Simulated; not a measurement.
All-electron atom: Ba III in [Xe].

Method: non-relativistic Kohn-Sham, SCAN, spin-polarised, spherical densities, point nucleus; meta-GGA in the generalised Kohn-Sham scheme; relativity is left out, which matters for an element this heavy; computed with a radial shooting solver on a logarithmic mesh with Libxc functionals.

Energy parts (hartree):
total: -7886.2669
kinetic: 7883.6454
electron-nucleus: -18651.1599
Hartree: 3073.3598
exchange-correlation: -192.1123

Orbitals (lengths in bohr, moments of r in powers of bohr; <r^-3> diverges for s and p1/2):
orbital  occ.  eigenvalue (hartree)  <r^-3>      <r>      <r^4>   <1/r>
1s          2             -1309.621       -  0.02713  2.451e-06   55.46
2s          2             -202.4279       -   0.1163  0.0004279   12.79
2p          6             -190.8791    5837  0.09901  0.0002772   12.79
3s          2             -43.33528       -   0.3056    0.01713   4.727
3p          6             -38.36482    1126   0.2960    0.01623   4.646
3d         10             -29.17164   185.2   0.2671    0.01274   4.515
4s          2              -8.93133       -   0.7032     0.4515   1.968
4p          6              -7.09915   232.2   0.7281     0.5434   1.871
4d         10              -3.93116   31.21   0.7965     0.8912   1.657
5s          2              -1.62784       -    1.708      15.66  0.7630
5p          6              -1.14798   32.13    1.911      25.46  0.6762

The highest occupied level is 5p at -31.238 eV. For comparison, the ionisation energy in NIST's Atomic Spectra Database is 35.844 eV (measured). In exact Kohn-Sham theory the highest level is minus the ionisation energy, but local and semilocal functionals leave it too shallow, through self-interaction and a potential that decays too fast; potentials with the right tail come closer. The density falls to 0.001 e/bohr^3 at r = 3.76 bohr. Virial ratio -V/T = 2.00033. Summed over all electrons, <r^2> = 45.11 bohr^2, which gives a Langevin (diamagnetic) susceptibility term of -35.7 x 10^-6 cm^3/mol.

Time and hardware: the run behind this took 0.26 s of wall time on one thread (processor not recorded).
